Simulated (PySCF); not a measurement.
The PySCF input:
```python
from pyscf import gto, scf, dft, tdscf

mol = gto.Mole()
mol.atom = '''
    O    -0.02311961    0.70996455   -0.01256427
    O     0.02311961   -0.70996455    0.01256427
    H     0.91389752    0.94248526   -0.03262698
    H    -0.91389752   -0.94248526    0.03262698
'''
mol.basis = 'def2-svp'
mol.verbose = 4
mol.build()

mf = dft.RKS(mol)
mf.xc = 'm062x'
mf.kernel()
td = mf.TDA()
td.nstates = 5
td.kernel()
td.analyze()
```

### Question
What does this run give for the nuclear repulsion energy, dipole moment, number of basis functions, excitation energies found?

### Answer

| Item | Result |
|---|---|
| nuclear repulsion energy | 37.3135 Eh |
| dipole moment | 0.00 D |
| number of basis functions | 38 |
| excitation energies found | 5.73, 7.12, 8.19, 9.52, 10.13 eV |

The dipole vanishes because the input holds hydrogen peroxide in a planar trans geometry with an inversion centre. The molecule's true minimum is twisted about the O–O bond and polar, so these values don't describe its equilibrium structure.
